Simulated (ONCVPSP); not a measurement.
thallium (Tl): ONCV pseudisation with PBE, scalar-relativistic reference atom.

Tl, optimised norm-conserving Vanderbilt (ONCV), made with ONCVPSP 4.0.1 (PBE, scalar-relativistic). Core [Xe] 4f14, reference 5d10 6s1 (charge +2). Waves: 6s: rc 1.80 bohr, ncon 3, nbas 6, qcut 3.4 1/bohr, 1 projector; p scattering state at 0.02 Ha: rc 1.50 bohr, ncon 4, nbas 8, qcut 6.3 1/bohr, 2 projectors, debl 1.3 Ha; 5d: rc 1.25 bohr, ncon 4, nbas 7, qcut 6.6 1/bohr, 2 projectors, debl 1.5 Ha. Local part: polynomial inside 1.15 bohr (lpopt 3, dvloc0 6 Ha). Core correction: none.

All-electron outer shells of the reference configuration (PBE, scalar-relativistic, ld1.x):

```tsv
shell	level (eV)	outermost node (bohr)	outermost maximum (bohr)
5p	-94.00	0.50	0.91
5d	-33.16	0.53	1.11
6s	-25.37	1.04	2.00
```

Q: Is a potential produced?

A: No. ONCVPSP 4.0.1 stopped with "ERROR pspot: first pseudo wave function has node, program will stop": the optimised pseudo-wave of the first projector has a node, so the radial equation cannot be inverted for a potential. It happened in the s channel.

Run time: the ONCVPSP run behind this lasted 0.17 s of wall time on one thread (processor not recorded).
